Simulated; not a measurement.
Program: an electronic-structure code.

Input:

```yaml
crystal:
  periodic: [false, false, false]
  atoms:
    - { symbol: Si, position_ang: [0.0, 0.0, 0.0] }
    - { symbol: H, position_ang: [0.8854, 0.0, 1.4041] }
    - { symbol: F, position_ang: [1.7331, 0.0, 0.448] }
    - { symbol: C, position_ang: [-0.8808, 1.5259, -0.6227] }
    - { symbol: H, position_ang: [-1.9334, 1.2723, -0.8671] }
    - { symbol: H, position_ang: [-0.8624, 2.3106, 0.1622] }
    - { symbol: H, position_ang: [-0.3704, 1.9025, -1.5336] }
    - { symbol: C, position_ang: [-0.8808, -1.5259, -0.6227] }
    - { symbol: H, position_ang: [-1.3804, -2.0377, 0.2261] }
    - { symbol: H, position_ang: [-1.6409, -1.2332, -1.3768] }
    - { symbol: H, position_ang: [-0.1449, -2.2146, -1.0879] }
basis:
  gaussian: { orbitals: "6-31G*" }
hamiltonian:
  xc: lda
neb:
  order_check: false
  images: 5
  f_tol: 0.05
  max_iterations: 60
  final_atoms:
    - { symbol: Si, position_ang: [0.0, 0.0, 0.0] }
    - { symbol: H, position_ang: [0.8854, 0.0, 1.4041] }
    - { symbol: F, position_ang: [1.7331, 0.0, 0.448] }
    - { symbol: C, position_ang: [-0.8808, 1.5259, -0.6227] }
    - { symbol: H, position_ang: [-1.9334, 1.2723, -0.8671] }
    - { symbol: H, position_ang: [-0.8624, 2.3106, 0.1622] }
    - { symbol: H, position_ang: [-0.3704, 1.9025, -1.5336] }
    - { symbol: C, position_ang: [-0.8808, -1.5259, -0.6227] }
    - { symbol: H, position_ang: [-1.3804, -2.0377, 0.2261] }
    - { symbol: H, position_ang: [-1.6409, -1.2332, -1.3768] }
    - { symbol: H, position_ang: [-0.1449, -2.2146, -1.0879] }
  initial_path:
    images:
      - { positions_ang: [[0.0, 0.0, 0.0], [0.8854, 0.0, 1.4041], [1.7331, 0.0, 0.448], [-0.8808, 1.5259, -0.6227], [-1.9334, 1.2723, -0.8671], [-0.8624, 2.3106, 0.1622], [-0.3704, 1.9025, -1.5336], [-0.8808, -1.5259, -0.6227], [-1.3804, -2.0377, 0.2261], [-1.6409, -1.2332, -1.3768], [-0.1449, -2.2146, -1.0879]] }
      - { positions_ang: [[0.0, 0.0, 0.0], [0.8854, 0.0, 1.4041], [1.7331, 0.0, 0.448], [-0.8808, 1.5259, -0.6227], [-1.9334, 1.2723, -0.8671], [-0.8624, 2.3106, 0.1622], [-0.3704, 1.9025, -1.5336], [-0.8808, -1.5259, -0.6227], [-1.3804, -2.0377, 0.2261], [-1.6409, -1.2332, -1.3768], [-0.1449, -2.2146, -1.0879]] }
      - { positions_ang: [[0.0, 0.0, 0.0], [0.8854, 0.0, 1.4041], [1.7331, 0.0, 0.448], [-0.8808, 1.5259, -0.6227], [-1.9334, 1.2723, -0.8671], [-0.8624, 2.3106, 0.1622], [-0.3704, 1.9025, -1.5336], [-0.8808, -1.5259, -0.6227], [-1.3804, -2.0377, 0.2261], [-1.6409, -1.2332, -1.3768], [-0.1449, -2.2146, -1.0879]] }
      - { positions_ang: [[0.0, 0.0, 0.0], [0.8854, 0.0, 1.4041], [1.7331, 0.0, 0.448], [-0.8808, 1.5259, -0.6227], [-1.9334, 1.2723, -0.8671], [-0.8624, 2.3106, 0.1622], [-0.3704, 1.9025, -1.5336], [-0.8808, -1.5259, -0.6227], [-1.3804, -2.0377, 0.2261], [-1.6409, -1.2332, -1.3768], [-0.1449, -2.2146, -1.0879]] }
      - { positions_ang: [[0.0, 0.0, 0.0], [0.8854, 0.0, 1.4041], [1.7331, 0.0, 0.448], [-0.8808, 1.5259, -0.6227], [-1.9334, 1.2723, -0.8671], [-0.8624, 2.3106, 0.1622], [-0.3704, 1.9025, -1.5336], [-0.8808, -1.5259, -0.6227], [-1.3804, -2.0377, 0.2261], [-1.6409, -1.2332, -1.3768], [-0.1449, -2.2146, -1.0879]] }
      - { positions_ang: [[0.0, 0.0, 0.0], [0.8854, 0.0, 1.4041], [1.7331, 0.0, 0.448], [-0.8808, 1.5259, -0.6227], [-1.9334, 1.2723, -0.8671], [-0.8624, 2.3106, 0.1622], [-0.3704, 1.9025, -1.5336], [-0.8808, -1.5259, -0.6227], [-1.3804, -2.0377, 0.2261], [-1.6409, -1.2332, -1.3768], [-0.1449, -2.2146, -1.0879]] }
      - { positions_ang: [[0.0, 0.0, 0.0], [0.8854, 0.0, 1.4041], [1.7331, 0.0, 0.448], [-0.8808, 1.5259, -0.6227], [-1.9334, 1.2723, -0.8671], [-0.8624, 2.3106, 0.1622], [-0.3704, 1.9025, -1.5336], [-0.8808, -1.5259, -0.6227], [-1.3804, -2.0377, 0.2261], [-1.6409, -1.2332, -1.3768], [-0.1449, -2.2146, -1.0879]] }
```

Launched with:

```bash
$ dft run input.yaml --threads 2 --pin off --max-ram 3072MiB --backend cpu --events-out ev --progress --plain --runs-dir out
```

Problem. What happens?

Solution. The program refused the input.

```
Error: invalid value for `neb.final_atoms`: is identical to crystal.atoms — the two endpoints must differ for a path to exist
```
